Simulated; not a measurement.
Cost and result up the ladder for trans-ReMe(PMe2Ph)(CO)4 (C13H14O4PRe) (33 atoms). Charge 0, multiplicity 1. Geometry: r2SCAN-D4/def2-SVP.

```tsv
atom	x (Å)	y (Å)	z (Å)
C1	-3.0364	-1.4259	-2.6280
C2	0.3371	-1.5052	2.0046
C3	-0.9479	1.0463	2.0952
C4	1.4303	0.6996	0.5373
C5	1.8287	0.9533	-0.7830
C6	3.0498	1.5796	-1.0524
C7	3.8889	1.9603	-0.0035
C8	3.5030	1.7130	1.3184
C9	2.2841	1.0880	1.5864
C10	-0.1635	-1.5955	-2.0356
C11	-3.2706	-0.0869	-0.0632
C12	-1.9958	-2.5830	-0.1651
C13	-1.4484	0.9402	-1.9298
O14	0.6308	-2.0890	-2.7100
O15	-4.2492	0.2933	0.4130
O16	-2.2450	-3.6278	0.2537
O17	-1.3961	1.9159	-2.5417
P18	-0.1806	-0.1258	0.9014
Re19	-1.6259	-0.7867	-0.9466
H20	-3.9128	-1.9572	-2.2259
H21	-2.5354	-2.1003	-3.3388
H22	-3.4049	-0.5563	-3.1928
H23	0.9583	-1.1592	2.8449
H24	-0.5640	-1.9988	2.3996
H25	0.9042	-2.2403	1.4142
H26	-1.8690	0.5935	2.4930
H27	-0.2753	1.2930	2.9310
H28	-1.2180	1.9709	1.5634
H29	1.1794	0.6589	-1.6107
H30	3.3427	1.7689	-2.0890
H31	4.8441	2.4500	-0.2135
H32	4.1551	2.0085	2.1456
H33	2.0022	0.9045	2.6281
```

The program on 2 threads of AMD EPYC 7R13 on a shared host and a share (18 GiB) of an NVIDIA H100 80GB HBM3. Times are rough, and most runs start from the orbitals of an earlier one. No level here is sound enough to serve as a yardstick. Binding counts from free atoms at the same level (C triplet, O triplet, P quartet, Re sextet, H doublet; other spins of the atoms weren't run), without zero-point energy or a counterpoise term.

In the def2 sets Re takes a core potential; there is no spin–orbit coupling. Single mean-field runs in def2-TZVP are fitted with def2-universal-jkfit. No other spin state of charge 0 was run. Another isomer (singlet) lies 0.24 eV lower at PBE0-D4/def2-TZVP; other spin states weren't run for this one.

Run but left out: MP2/def2-SVP (restricted singlet, unstable towards broken spin symmetry).

```csv
level,functions,binding energy per atom (eV),remarks
revPBE-D4/def2-TZVP,688,4.95,restricted SCF unstable in HF
PBE-D4/def2-SVP,358,5.12,restricted SCF unstable in HF
PBE0-D4/def2-SVP,358,4.96,restricted SCF unstable in HF
PBE0-D4/def2-TZVP,688,4.92,restricted SCF unstable in HF
PBE-D4/def2-TZVP (with forces),688,5.08,restricted SCF unstable in HF
r2SCAN-D4/def2-TZVP,688,4.91,restricted SCF unstable in HF
```

Q: Estimate how long each takes.

A: PBE0-D4/def2-TZVP 7.5 s; r2SCAN-D4/def2-TZVP 8.5 s; revPBE-D4/def2-TZVP 10 s; PBE-D4/def2-SVP 10 s; PBE-D4/def2-TZVP (with forces) 11 s; PBE0-D4/def2-SVP 12 s. On shared hardware such times vary by a factor of up to 3.
